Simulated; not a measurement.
Question: Species: Rf+. Configuration: [Rn] 5f14 6d1 7s2. All-electron calculation, Dirac Kohn-Sham, BLYP, spin-unpolarised, spherical densities, finite nucleus; open shells are shared between the two j in proportion to 2j + 1; Fermi nuclear charge, rms radius 5.95 fm. Program: a radial shooting solver on a logarithmic mesh with Libxc functionals. Some entries of the table are withheld. Estimate them.

| orbital | occ. | eigenvalue (Ry) | <r^2> (bohr^2) | r(max) (bohr) |
|---|---|---|---|---|
| 1s1/2 | 2 | -11549.63 | 0.0001814 | 0.006357 |
| 2s1/2 | 2 | -2266.386 | 0.002612 | (1) |
| 2p1/2 | 2 | -2199.642 | (2) | 0.02712 |
| 2p3/2 | 4 | -1670.955 | (3) | 0.03777 |
| 3s1/2 | 2 | -594.0582 | 0.01705 | 0.1133 |
| 3p1/2 | 2 | -562.3667 | 0.01506 | 0.1039 |
| 3p3/2 | 4 | -436.7289 | 0.02105 | 0.1247 |
| 3d3/2 | 4 | -386.9723 | 0.01554 | 0.09486 |
| 3d5/2 | 6 | -363.6327 | 0.01710 | 0.1001 |
| 4s1/2 | 2 | -162.2397 | 0.07727 | 0.2510 |
| 4p1/2 | 2 | -147.1965 | 0.07571 | 0.2457 |
| 4p3/2 | 4 | -112.4966 | 0.1007 | 0.2845 |
| 4d3/2 | 4 | -88.86660 | 0.09712 | 0.2708 |
| 4d5/2 | 6 | -82.86307 | 0.1045 | 0.2813 |
| 4f5/2 | 6 | (4) | 0.09258 | 0.2329 |
| 4f7/2 | 8 | (5) | 0.09594 | 0.2373 |
| 5s1/2 | 2 | -38.84440 | 0.3096 | 0.5064 |
| 5p1/2 | 2 | -32.44557 | 0.3266 | 0.5145 |
| 5p3/2 | 4 | -23.13644 | 0.4349 | 0.5905 |
| 5d3/2 | 4 | -13.79174 | 0.5145 | 0.6196 |
| 5d5/2 | 6 | -12.43257 | 0.5577 | 0.6427 |
| 6s1/2 | 2 | -6.22814 | 1.463 | 1.049 |
| 6p1/2 | 2 | -4.23432 | 1.784 | 1.126 |
| 6p3/2 | 4 | -2.72702 | 2.650 | 1.343 |
| 5f5/2 | 6 | -1.97792 | 1.037 | (6) |
| 5f7/2 | 8 | -1.75839 | 1.110 | (7) |
| 7s1/2 | 2 | -0.91127 | 10.37 | 2.651 |
| 6d3/2 | 0.4 | -0.73431 | 6.547 | 1.820 |
| 6d5/2 | 0.6 | -0.65328 | 7.584 | 1.947 |
| 7p1/2 | 0 | (8) | 15.87 | 3.210 |
| 7p3/2 | 0 | (9) | 22.89 | 3.921 |

Answer: 
(1) 2s1/2 r(max) (bohr): 0.03978
(2) 2p1/2 <r^2> (bohr^2): 0.001735
(3) 2p3/2 <r^2> (bohr^2): 0.002887
(4) 4f5/2 eigenvalue (Ry): -51.72972
(5) 4f7/2 eigenvalue (Ry): -50.02386
(6) 5f5/2 r(max) (bohr): 0.7353
(7) 5f7/2 r(max) (bohr): 0.7512
(8) 7p1/2 eigenvalue (Ry): -0.56682
(9) 7p3/2 eigenvalue (Ry): -0.43581

Run time: the calculation behind this took 0.24 s on one thread (processor not recorded).
